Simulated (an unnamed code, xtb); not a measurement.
## Two structures of GeH4Sn

Structure a is a singlet given by its coordinates and structure b is a singlet given by its coordinates. Both are isolated molecules in the gas phase, relaxed with B3LYP-D3(BJ)/def2-SVP.

a (Å):

```xyz
6

Ge    0.9321   -0.7969   -0.9807
Sn   -0.2912    1.5892    0.4064
H     2.3291   -0.3653   -0.3441
H     0.5249    0.8641   -1.2958
H     1.3071    2.0045    1.0797
H     0.0989   -0.3933    0.4912
```

Close contacts (Å): Ge1–Sn2 3.02, Ge1–H3 1.59, Ge1–H4 1.74, Ge1–H6 1.74, Sn2–H4 2.02, Sn2–H5 1.78, Sn2–H6 2.02.

b (Å):

```xyz
6

Ge   -0.4345    0.4657   -1.4617
Sn    0.9863   -0.1212    1.0986
H     0.0318   -0.9002   -0.5158
H     1.0737    0.6000   -1.9848
H     0.0145    1.2781   -0.0069
H    -0.5869   -0.3284    1.9317
```

Close contacts (Å): Ge1–Sn2 2.99, Ge1–H3 1.73, Ge1–H4 1.60, Ge1–H5 1.73, Sn2–H3 2.03, Sn2–H5 2.03, Sn2–H6 1.79.

Energies in hartree; the thermal terms are from B3LYP-D3(BJ)/def2-SVP harmonic frequencies (ideal gas, rigid rotor, one conformer each, 298.15 K, 1 atm) and include the zero-point energy:

```
                                 a            b
E, CCSD(T)/def2-TZVPP  −2291.609713  −2291.613111
    zero-point energy      0.026384      0.026566
         H(298 K) − E      0.031801      0.031989
         G(298 K) − E     −0.002779     −0.002642
```

Task: Work out ΔE, ΔE₀, ΔH and ΔG for a → b in kJ/mol (1 Eh = 2625.50 kJ/mol) and the equilibrium ratio [b]/[a].

Result: 1. ΔE = −2291.613111 − (−2291.609713) = −0.003398 Eh = −8.92 kJ/mol.
2. ΔE₀ = ΔE + ΔZPE = −0.003398 + (+0.000182) Eh = −8.44 kJ/mol.
3. ΔH = ΔE + (+0.000188) Eh = −8.43 kJ/mol.
4. ΔG = ΔE + (+0.000137) Eh = −8.56 kJ/mol, so ΔS = (ΔH − ΔG)/T = +0.4 J/(mol K).
5. kT = 0.9442 mEh, so K = [b]/[a] = exp(−ΔG/kT) = exp(+3.45) ≈ 32.

Structure b is favoured at this temperature. An error of 4 kJ/mol in ΔG would change K by a factor of 5. Mirror images and further conformers aren't counted.

Other levels gave ΔE = −8.2 (B3LYP-D3(BJ)/def2-SVP); −7.3 (HF/def2-TZVPP); −10.2 (MP2/def2-TZVPP) kJ/mol. The correlated steps freeze 13 core orbitals; the filled d shell of Ge and Sn is correlated, in a basis made for valence electrons. Atoms past krypton carry core potentials in the def2 sets, without spin–orbit terms. Programs: unnamed code.

The unnamed code was a development build.
